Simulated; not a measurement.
`[CH3][SnH]([F])[NH]C(C)(C)C` + NH₃ → `[CH3][SnH]([NH2])[F]` + `CC(C)(C)N`  (ligand exchange at the Sn–N bond)

Isolated molecules relaxed with PBE0-D4/def2-TZVP; ΔE leaves out vibrations. CCSD(T)/CBS is the MP2 limit (def2-TZVPP, def2-QZVPP) plus CCSD(T) − MP2 in def2-TZVPP, frozen cores. This one scheme is used for every species. DFT in def2-TZVPP. B3LYP here is the variant with VWN-RPA as its local correlation; programs differ in this. HSE06 is defined as in plane-wave codes. def2 core potentials past Kr. For Sn outer-core shells are correlated without core-valence functions, which leaves a few kJ/mol of doubt a bond. One conformer a species, not always the lowest.

```
             level  ΔE (kJ/mol)  difference from CCSD(T)/CBS
       LDA (SPW92)         -2.1                         -7.1
            PBE-D4          0.7                         -4.3
         revPBE-D4          3.4                         -1.6
           BLYP-D4          3.2                         -1.8
         r2SCAN-D4         -0.9                         -5.9
            B97M-V          0.4                         -4.6
           PBE0-D4         -0.4                         -5.4
        r2SCANh-D4         -1.3                         -6.3
        r2SCAN0-D4         -2.0                         -7.0
          BHLYP-D4          0.0                         -5.0
      CAM-B3LYP-D4         -2.9                         -7.9
           ωB97X-V         -2.0                         -7.0
           ωB97M-V         -1.0                         -6.0
          PBE-QIDH         -2.6                         -7.6
               PBE         -8.4                        -13.4
            revPBE        -12.2                        -17.2
              BLYP        -13.7                        -18.7
            r2SCAN         -4.2                         -9.2
              PBE0         -9.0                        -14.0
             B3LYP        -13.0                        -18.0
           r2SCANh         -4.9                         -9.9
           r2SCAN0         -5.9                        -10.9
             HSE06         -9.0                        -14.0
             BHLYP        -13.3                        -18.3
         CAM-B3LYP        -12.3                        -17.3
           LC-ωPBE         -9.8                        -14.8
RPA@PBE/def2-TZVPP          5.1                          0.1
       HF/def2-SVP        -12.4                        -17.4
      MP2/def2-SVP          5.6                          0.6
     CCSD/def2-SVP          1.9                         -3.1
  CCSD(T)/def2-SVP          4.8                         -0.2
     HF/def2-TZVPP        -17.7                        -22.7
SCS-MP2/def2-TZVPP          1.9                         -3.1
   CCSD/def2-TZVPP          0.0                         -5.0
     HF/def2-QZVPP        -17.9                        -22.9
    MP2/def2-QZVPP          6.7                          1.7
SCS-MP2/def2-QZVPP          2.3                         -2.7
      HF/CBS(def2)        -18.0                        -23.0
     MP2/CBS(def2)          7.4                          2.4
    CCSD/CBS(def2)          1.4                         -3.6
       CCSD(T)/CBS          5.0                            0
```

Largest T1 diagnostic among the species: 0.013.

Leaving LDA and LC-ωPBE aside and taking each functional with its dispersion term where it has one, the values, not all of them listed here, spread over 9.6 kJ/mol, from B2PLYP to revPBE-D4. LDA lies +6.3 kJ/mol from PBE without D4. In def2-TZVPP, CCSD(T) changes the Hartree–Fock value by +21.2 kJ/mol (the triples alone add +3.5 kJ/mol) and MP2 changes it by +23.6 kJ/mol. The D4 term adds +14.3 kJ/mol with B3LYP and +8.6 kJ/mol with PBE0; it sums over pairs of atoms, weighted by their polarisabilities, and B3LYP, whose exchange is more repulsive, gets the larger term.

CCSD(T)/CBS has its own doubt, a few kJ/mol and more with outer-core shells, so smaller differences from it don't rank the levels.

Wall-clock times of runs on species here (4 to 22 atoms): LC-wPBE/def2-TZVPP single point (3 runs), 0.75 to 6 s each on 2 to 6 threads, plus one NVIDIA H100 GPU for one of the runs; PBE-D4/def2-TZVPP single point (4 runs), 1.1 to 6.5 s each on 2 to 6 threads, plus one NVIDIA H100 GPU for one of the runs; r2SCANh-D4/def2-TZVPP single point (4 runs), 1.2 to 8.5 s each on 2 to 6 threads, plus one NVIDIA H100 GPU for one of the runs; CCSD(T)/def2-SVP single point (4 runs), 0.51 to 10 s each on 2 to 6 threads, plus one NVIDIA H100 GPU for one of the runs; CCSD(T)/def2-QZVPP single point, 10 s on 2 threads; PBE0-D4/def2-TZVP vibrational analysis (3 runs), 7.5 s to 5.1 min each on 2 to 4 threads. They ran on AMD EPYC 7R13 or Arm Neoverse V1 (where recorded). Some hosts and some GPUs were shared, so the times are rough. The program was a development build.
